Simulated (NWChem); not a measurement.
|  | SMILES | formula | geometry optimised at |
|---|---|---|---|
| A | [SbH3] | SbH3 | PBE0-D3(BJ)/def2-TZVP |
| B | C[O][Cd][F] | CH3CdFO | PBE0/def2-SVP |
| C | C[Si](F)(F)[SiH3] | CH6F2Si2 | PBE0/def2-SVP |
| D | NB1COC1 | C2H6BNO | PBE0/def2-SVP |

**Question.** Rank by vertical ionisation energy (ΔSCF), lowest first, as NWChem gives it at PBE0/def2-SVP; def2 core potentials past Kr. Flexible species stand in one conformer each, which need not be the lowest.

**Answer.** D (9.01 eV), B (9.64 eV), A (9.87 eV), C (10.39 eV)
